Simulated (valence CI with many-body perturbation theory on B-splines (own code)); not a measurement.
# Rf33+: what each term of the Hamiltonian does

Calculated by configuration interaction combined with many-body perturbation theory (CI+MBPT): three valence electrons over a frozen Dirac-Fock core [Xe] 4f14, radial functions for each j: 9 s, 9 p, 10 d, 8 f, 5 g, 3 h, 1 i, with the one-electron correlation potential Σ1 (screened to all orders), the two-electron term Σ2, the three-electron term Σ3, Breit, model QED; selected single and double excitations, second order for the rest (own B-spline code, finite nucleus).

No measured spectrum was set against this ion. As an estimate, large intervals hold to a few tenths of a per cent, small ones and those within an open d or f shell to about a per cent. Only levels of the ground parity were solved; by the run's estimate the other parity begins above the list, which can be wrong where configurations are misplaced.

Each rung adds one term. CI alone is the Dirac-Coulomb CI over the frozen core; QED comes last and gives the full result, which names the levels. Energies are above (5d3/2^3) J=3/2 on the same rung, in eV.

Levels are named by their leading jj configuration (3d3/2^4 stands for four electrons in 3d with j = 3/2), which in mixed levels can hold well under half, so a name can repeat and another be missing. Letters in brackets count levels of one name in rising energy.

```tsv
Level	CI alone
(5d3/2^2 5d5/2) J=5/2 [a]	22.738
(5d3/2^2 5d5/2) J=3/2	24.278
(5d3/2^2 5d5/2) J=7/2	25.982
(5d3/2^2 5d5/2) J=9/2	26.083
(5d3/2^2 5d5/2) J=1/2	25.866
(5d3/2^2 5d5/2) J=5/2 [b]	32.560
(5d3/2 5d5/2^2) J=7/2 [a]	48.036
(5d3/2 5d5/2^2) J=9/2	49.670
(5d3/2 5d5/2^2) J=3/2 [a]	50.547
(5d3/2 5d5/2^2) J=1/2	51.391
(5d3/2 5d5/2^2) J=5/2 [a]	51.797
(5d3/2 5d5/2^2) J=11/2	52.602
(5d3/2 5d5/2^2) J=5/2 [b]	54.566
(5d3/2 5d5/2^2) J=7/2 [b]	54.759
(5d3/2 5d5/2^2) J=3/2 [b]	60.013
(5d5/2^3) J=9/2	74.798
```

Question: What do these energies become with core correlation, Breit and QED?

Answer: (5d3/2^2 5d5/2) J=5/2 [a] 22.726 (-0.0124); (5d3/2^2 5d5/2) J=3/2 24.242 (-0.0365); (5d3/2^2 5d5/2) J=7/2 25.754 (-0.2279); (5d3/2^2 5d5/2) J=9/2 25.774 (-0.3086); (5d3/2^2 5d5/2) J=1/2 25.794 (-0.0718); (5d3/2^2 5d5/2) J=5/2 [b] 32.279 (-0.2812); (5d3/2 5d5/2^2) J=7/2 [a] 47.995 (-0.0411); (5d3/2 5d5/2^2) J=9/2 49.490 (-0.1793); (5d3/2 5d5/2^2) J=3/2 [a] 50.572 (+0.0255); (5d3/2 5d5/2^2) J=1/2 51.399 (+0.0084); (5d3/2 5d5/2^2) J=5/2 [a] 51.583 (-0.2139); (5d3/2 5d5/2^2) J=11/2 52.176 (-0.4255); (5d3/2 5d5/2^2) J=5/2 [b] 54.307 (-0.2587); (5d3/2 5d5/2^2) J=7/2 [b] 54.394 (-0.3649); (5d3/2 5d5/2^2) J=3/2 [b] 59.931 (-0.0818); (5d5/2^3) J=9/2 74.712 (-0.0856).

Question: How does the ionisation energy move along the ladder, and which term matters most?

Answer: CI alone 1071.8, + Σ1 1074.4, + Σ2 1075.6, + Σ3 1075.6, + Breit 1074.8, + QED 1074.9 eV. The largest step is Σ1, 2.5 eV. NIST lists 1073 ± 5 eV (theoretical).

Cost: the run behind this took 58 s (wall time) on one thread of Intel Xeon 6975P-C (Granite Rapids). The host was shared with other jobs.
